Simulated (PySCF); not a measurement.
F6In2, singlet, geometry from GFN2-xTB (such geometries of metal compounds can be far from the true shape) (all electrons, no relativity).

The PySCF input:
```python
from pyscf import gto, scf, dft

mol = gto.M(
    atom='''
In    1.740992   -0.014580   -0.010754
In   -1.740992    0.014580    0.010754
F     0.011009    1.318108   -0.004677
F     2.571538    0.704504    1.597160
F     2.539455   -0.747304   -1.628729
F    -0.011009   -1.318108    0.004677
F    -2.551486   -0.693206    1.633841
F    -2.559506    0.736007   -1.602272
''',
    basis='sto-3g',
    charge=0,
    spin=0,
    verbose=3,
)

mf = dft.RKS(mol)
mf.xc = 'pbe'
mf.kernel()
mf.analyze()
```

Problem. What HOMO-LUMO gap does PBE/STO-3G (PySCF) give?

Solution. 3.72 eV

Problem. Predict the HOMO energy from PBE/STO-3G.

Solution. -1.90 eV

Problem. Give the total energy at the level PBE/STO-3G.

Solution. -11958.470776 Ha

Problem. Predict the dipole moment from PBE/STO-3G.

Solution. 0.00 D

Problem. Estimate the nuclear repulsion energy that PBE/STO-3G returns for this input.

Solution. 1646.0303 Eh
